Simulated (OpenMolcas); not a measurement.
# Multiconfigurational calculation on W3+

Input:

```
&GATEWAY
Coord
1

W 0.0 0.0 0.0
Basis=ANO-RCC-VTZP
Group=XYZ
NoMove
AngMom=0.0 0.0 0.0
AMFI
&SEWARD
* reference wave functions (RASSCF and RASSI steps not shown): 9 electrons in 8 orbitals (RAS1 5p, at most 2 holes; RAS2 5d)
>>> COPY JOB001 $Project.JobIph
&CASPT2
Multistate=10 1 2 3 4 5 6 7 8 9 10
Frozen=14 16
IPEA=0.0
Imaginary=0.1
MaxIter=60
WThr=0.0 0.3 0.05
PrWF=0.5
NoMix
>>> COPY JOB002 $Project.JobIph
&CASPT2
Multistate=40 1 2 3 4 5 6 7 8 9 10 11 12 13 14 15 16 17 18 19 20 21 22
23 24 25 26 27 28 29 30 31 32 33 34 35 36 37 38 39 40
Frozen=14 16
IPEA=0.0
Imaginary=0.1
MaxIter=60
WThr=0.0 0.3 0.05
PrWF=0.5
NoMix
```

Launched by
```bash
OMP_NUM_THREADS=1 MOLCAS_MEM=1689 MOLCAS_PROJECT=a pymolcas a.inp > a.log  # once for each step of the input, in one work folder
```

Output, cut to the results:

```
--- CASPT2 ---
Orbital specifications:
      -----------------------

      Symmetry species                           1   2
                                                ag  au
      Frozen orbitals                           14  16
      Inactive orbitals                          1   0
      Active orbitals                            5   3
      Secondary orbitals                        31  34
      Deleted orbitals                           0   0
      Number of basis functions                 51  53
Type of calculation                        MS-CASPT2
      Fock operator                              state-specific
      IPEA shift                                 0.00
      Real shift                                 0.00
      Imaginary shift                            0.10
      The input orbitals will be transformed to quasi-canonical
Reference energy:      -16125.7103921673
      E2 (Non-variational):      -0.2140251573
      Shift correction:          -0.0000873324
      E2 (Variational):          -0.2141124898
      Total energy:          -16125.9245046571
      Residual norm:              0.0000002251
      Reference weight:           0.96438
      Contributions to the CASPT2 correlation energy
      Active & Virtual Only:         -0.1671953018
      One Inactive Excited:          -0.0420491094
      Two Inactive Excited:          -0.0047807461
Reference energy:      -16125.7103921673
      E2 (Non-variational):      -0.2139818158
      Shift correction:          -0.0000871015
      E2 (Variational):          -0.2140689173
      Total energy:          -16125.9244610847
      Residual norm:              0.0000002192
      Reference weight:           0.96440
      Contributions to the CASPT2 correlation energy
      Active & Virtual Only:         -0.1671551941
      One Inactive Excited:          -0.0420462066
      Two Inactive Excited:          -0.0047804151
::    CASPT2 Root  1     Total energy: -16125.92450466
::    CASPT2 Root  2     Total energy: -16125.92446108
::    CASPT2 Root  3     Total energy: -16125.92309416
::    CASPT2 Root  4     Total energy: -16125.92517926
::    CASPT2 Root  5     Total energy: -16125.92479230
::    CASPT2 Root  6     Total energy: -16125.92492943
::    CASPT2 Root  7     Total energy: -16125.92397311
::    CASPT2 Root  8     Total energy: -16125.88045893
::    CASPT2 Root  9     Total energy: -16125.88045893
::    CASPT2 Root 10     Total energy: -16125.88045893
::    MS-CASPT2 Root  1     Total energy: -16125.92601765
::    MS-CASPT2 Root  2     Total energy: -16125.92530525
::    MS-CASPT2 Root  3     Total energy: -16125.92505532
::    MS-CASPT2 Root  4     Total energy: -16125.92483957
::    MS-CASPT2 Root  5     Total energy: -16125.92355665
::    MS-CASPT2 Root  6     Total energy: -16125.92343053
::    MS-CASPT2 Root  7     Total energy: -16125.92280159
::    MS-CASPT2 Root  8     Total energy: -16125.88044942
::    MS-CASPT2 Root  9     Total energy: -16125.88044160
::    MS-CASPT2 Root 10     Total energy: -16125.88041323
--- CASPT2 ---
Orbital specifications:
      -----------------------

      Symmetry species                           1   2
                                                ag  au
      Frozen orbitals                           14  16
      Inactive orbitals                          1   0
      Active orbitals                            5   3
      Secondary orbitals                        31  34
      Deleted orbitals                           0   0
      Number of basis functions                 51  53
Type of calculation                        MS-CASPT2
      Fock operator                              state-specific
      IPEA shift                                 0.00
      Real shift                                 0.00
      Imaginary shift                            0.10
      The input orbitals will be transformed to quasi-canonical
Reference energy:      -16125.6532972509
      E2 (Non-variational):      -0.2264453414
      Shift correction:          -0.0007763686
      E2 (Variational):          -0.2272217100
      Total energy:          -16125.8805189609
      Residual norm:              0.0000001858
      Reference weight:           0.95115
      Contributions to the CASPT2 correlation energy
      Active & Virtual Only:         -0.1792625123
      One Inactive Excited:          -0.0423740788
      Two Inactive Excited:          -0.0048087503
Reference energy:      -16125.6532972509
      E2 (Non-variational):      -0.2265109761
      Shift correction:          -0.0009397533
      E2 (Variational):          -0.2274507293
      Total energy:          -16125.8807479802
      Residual norm:              0.0000001783
      Reference weight:           0.95048
      Contributions to the CASPT2 correlation energy
      Active & Virtual Only:         -0.1793322866
      One Inactive Excited:          -0.0423700303
      Two Inactive Excited:          -0.0048086591
::    CASPT2 Root  1     Total energy: -16125.88051896
::    CASPT2 Root  2     Total energy: -16125.88074798
::    CASPT2 Root  3     Total energy: -16125.88070465
::    CASPT2 Root  4     Total energy: -16125.88064309
::    CASPT2 Root  5     Total energy: -16125.88069479
::    CASPT2 Root  6     Total energy: -16125.88066779
::    CASPT2 Root  7     Total energy: -16125.88054353
::    CASPT2 Root  8     Total energy: -16125.88109607
::    CASPT2 Root  9     Total energy: -16125.88091922
::    CASPT2 Root 10     Total energy: -16125.88809477
::    CASPT2 Root 11     Total energy: -16125.88809477
::    CASPT2 Root 12     Total energy: -16125.88809477
::    CASPT2 Root 13     Total energy: -16125.86381860
::    CASPT2 Root 14     Total energy: -16125.86381385
::    CASPT2 Root 15     Total energy: -16125.86377435
::    CASPT2 Root 16     Total energy: -16125.86376596
::    CASPT2 Root 17     Total energy: -16125.86377572
::    CASPT2 Root 18     Total energy: -16125.85990353
::    CASPT2 Root 19     Total energy: -16125.85968579
...
```

Levels above the lowest, from the spin-orbit matrix with the multistate effective Hamiltonian, averaged by term, added to it:

| Configuration | Term | J | E (cm⁻¹) | Measured (cm⁻¹) | Term weight % | Second |
| --- | --- | --- | --- | --- | --- | --- |
| 5d³ | ⁴F | 3/2 | 0.0 | 0.0 | 85 | 13 ²D(1) |
| 5d³ | ⁴F | 5/2 | 3960 | 3537 | 96 | 4 ²D(1) |
| 5d³ | ⁴F | 7/2 | 7370 | 6745 | 90 | 9 ²G |
| 5d³ | ²P | 3/2 | 9580 |  | 47 | 34 ⁴P |
| 5d³ | ⁴F | 9/2 | 9920 | 9256 | 69 | 26 ²G |
| 5d³ | ²P | 1/2 | 11250 | 18365 (doubtful) | 58 | 42 ⁴P |
| 5d³ | ²G | 7/2 | 16050 | 15261 | 88 | 10 ⁴F |
| 5d³ | ²H | 9/2 | 17340 |  | 52 | 24 ⁴F |
| 5d³ | ⁴P | 5/2 | 18290 | 17190 | 89 | 8 ²D(1) |
| 5d³ | ⁴P | 1/2 | 18620 | 11773 (doubtful) | 58 | 42 ²P |
| 5d³ | ⁴P | 3/2 | 19650 |  | 53 | 36 ²D(1) |
| 5d³ | ²H | 11/2 | 23780 | 22223 | 100 |  |
| 5d³ | ²D(1) | 5/2 | 24360 | 22766 | 85 | 8 ⁴P |
| 5d³ | ²G | 9/2 | 25720 |  | 51 | 43 ²H |
| 5d³ | ²P | 3/2 | 25920 |  | 44 | 40 ²D(1) |
| 5d³ | ²F | 5/2 | 30490 | 27938 | 90 | 8 ²D(2) |
| 5d³ | ²F | 7/2 | 30510 | 28412 | 96 | 3 ²G |
| 5d³ | ²D(2) | 5/2 | 46670 | 43287 | 88 | 8 ²F |
| 5d³ | ²D(2) | 3/2 | 46800 |  | 99 |  |

Against the 12 measured excited levels shown (the list in J. Phys. B 45, 035001 (2012)) the mean absolute deviation is 2400 cm-1; the largest miss in energy is 5d³ ²P_1/2 [58 %]: computed 11250, measured 18365 cm⁻¹ (-38.8 %, a doubtful pair), and the largest in proportion 5d³ ⁴P_1/2 [58 %] (+58.2 %, a doubtful pair). Without the 2 doubtful pairs the mean is 1500 cm-1.

The pairing of single computed levels and their measured partners. Energies are in cm⁻¹, and the miss is computed minus measured.

| Level | Measured | Computed | Miss | Term weight % | Paired by | Pair |
| --- | --- | --- | --- | --- | --- | --- |
| 5d³ ²P_1/2 | 18365 | 11250 | -7115 | 58 | name | doubtful |
| 5d³ ⁴P_1/2 | 11773 | 18620 | +6847 | 58 | name | doubtful |

"Name" means that the configuration has one term of that name, and list and calculation one level of it with that J. These measured values were read from a digital text, not a scan. As paired, the computed order differs from the listed one for 5d³ ⁴P_1/2 and 5d³ ²P_1/2; the levels of 5d³ ⁴P. The miss of a doubtful pair need not be that of the calculation. The doubts are:
- 5d³ ²P_1/2, 5d³ ⁴P_1/2: it and another level of its configuration and J come out in the other order than listed, so the real levels can be mixtures whose names are nominal.

Term energies are means over components that CASPT2 splits; among the terms shown or strongly mixed into the levels shown the widest spread is 700 cm-1 (5d³ ⁴F). Over all roots computed the reference weight is 0.89 to 0.97; the roots of lowest weight are the least certain, and an intruder state may touch them. Active for correlation alone: 5p; no level in the range computed is led by a configuration that opens it, so any true level of that kind is missing. The CASPT2 spread within a term exceeds the gap to the next term for 5d³ ²G and 5d³ ⁴P, so the order of their levels is uncertain. Measured partners are found by configuration, term and J, whatever the size of the miss. A level has none where the measured list used here lacks it or the names do not pair, as when under 55 % of the level is one term. A level without a partner can miss by more than the paired ones, and the real levels can be mixed otherwise than the computed ones. Only configurations of the active space appear. The first state left out of the spin-orbit step lies near 670000 cm-1 above the lowest spin-free state of the reference (among the parities and spins computed), and the list stops at four fifths of that energy or lower.

The CASPT2 steps took 37 s on 1 thread of Intel(R) Xeon(R) 6975P-C (Granite Rapids) (shared host); the integral step is not counted.

The term weight is that of the spin-free term in the level, not the purity of its configuration. A share in square brackets marks a mixed level and gives the weight of the term that names it. A number in round brackets counts repeated terms of one configuration in the order of the reference energies.
